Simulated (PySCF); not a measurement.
**Substituent effects on chemical shifts**

Parent skeleton `[CH:1]1=[N:2][CH2:3][CH2:4][CH2:5]1`; one hydrogen on atom 5 is replaced by X. Hydrogens on one atom are averaged.

How the numbers were obtained: PBE0/pcSseg-1 with gauge-including orbitals, geometry: GFN2-xTB, in PySCF 2.14.0 with density-fitted response routines (fast rotation and ring inversion assumed for equivalent nuclei, single conformer, in vacuum, non-relativistic).

Shifts are taken against calculated references (same method and geometry level): TMS for ¹³C (186.93 ppm) and ¹H (31.72 ppm); NH3 for ¹⁵N (267.73 ppm).

Parent (X = H): C1 168.7, N2 386.9, C3 66.3, C4 21.3, C5 40.1, H(C1) 7.38, H(C3) 4.29, H(C4) 1.76, H(C5) 2.56 ppm. Effects are Δδ = δ(X) − δ(H), positive for deshielding.

Problem. Give Δδ (ppm) for X = isopropenyl, CH=NH, F.

Solution. 
```csv
X,SMILES,C1,N2,C3,C4,C5,H(C1),H(C3),H(C4),H(C5)
isopropenyl,C=C(C)[C@H]1C=NCC1,+2.9,-0.1,-0.1,+13.9,+18.8,-0.19,+0.01,+0.14,+0.48
CH=NH,[H]/N=C\[C@H]1C=NCC1,-2.5,+8.2,+0.7,+5.5,+27.2,-0.34,+0.08,+0.21,+0.57
F,F[C@@H]1C=NCC1,+0.8,+13.5,-1.4,+11.2,+62.3,+0.32,+0.04,+0.37,+3.21
```

Problem. Which position responds most, and to which substituents?

Solution. C5: from +18.8 ppm with isopropenyl to +62.3 ppm with F.

Experimental scales use liquid or dissolved standards, which lie at an offset from isolated NH3 (liquid NH3: subtract about 20 ppm). Unscaled 15N shifts of sp2 nitrogen come out 20 to 40 ppm too high even then.

Timing: 4 timed runs behind this (PBE0/pcSseg-1 NMR shielding; inputs of 12 to 19 atoms) needed 6.8 to 28 s of wall time each, on one thread of Arm Neoverse V2 (where recorded). Some hosts were shared, so the times are rough.
